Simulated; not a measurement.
Species: Tm LIX. Configuration: [He] 2s1.5 2p6 3s1 4f0.5 (fractional occupations, a model configuration). Calculated with a radial shooting solver on a logarithmic mesh with Libxc functionals: Dirac Kohn-Sham, PBE, spin-unpolarised, spherical densities, point nucleus; open shells fill j = l - 1/2 first.

Unscreened Slater integrals over Kohn-Sham orbitals (hartree). Large and small components are both included. Empty in this configuration: 3p1/2.

| integral | value |
|---|---|
| F0(4f5/2,4f5/2) | 3.0133 |
| F2(4f5/2,4f5/2) | 1.6767 |
| F4(4f5/2,4f5/2) | 1.1171 |
| F0(4f5/2,3s1/2) | 3.4793 |
| G3(4f5/2,3s1/2) | 1.1580 |
| F0(4f5/2,2p3/2) | 3.7558 |
| F2(4f5/2,2p3/2) | 0.51641 |
| G2(4f5/2,2p3/2) | 0.13004 |
| G4(4f5/2,2p3/2) | 0.084520 |
| F0(4f5/2,2p1/2) | 3.7586 |
| G2(4f5/2,2p1/2) | 0.10066 |
| F0(4f5/2,3p1/2) | 3.5220 |
| G2(4f5/2,3p1/2) | 1.3362 |
| F0(3s1/2,3s1/2) | 4.5277 |
| F0(3s1/2,2p3/2) | 5.9074 |
| G1(3s1/2,2p3/2) | 0.61865 |
| F0(3s1/2,2p1/2) | 6.0114 |
| G1(3s1/2,2p1/2) | 0.63299 |
| F0(3s1/2,3p1/2) | 4.6659 |
| G1(3s1/2,3p1/2) | 2.8856 |
| F0(2p3/2,2p3/2) | 12.024 |
| F2(2p3/2,2p3/2) | 5.7394 |
| F0(2p3/2,2p1/2) | 12.599 |
| G2(2p3/2,2p1/2) | 5.6182 |
| F0(2p3/2,3p1/2) | 6.3236 |
| G2(2p3/2,3p1/2) | 0.70724 |
| F0(2p1/2,2p1/2) | 13.296 |
| F0(2p1/2,3p1/2) | 6.4605 |
| G0(2p1/2,3p1/2) | 0.73348 |
| F0(3p1/2,3p1/2) | 4.8413 |

The calculation behind this took 0.09 s on one thread of Arm Neoverse N1. The host was shared with other jobs, which can slow a run.
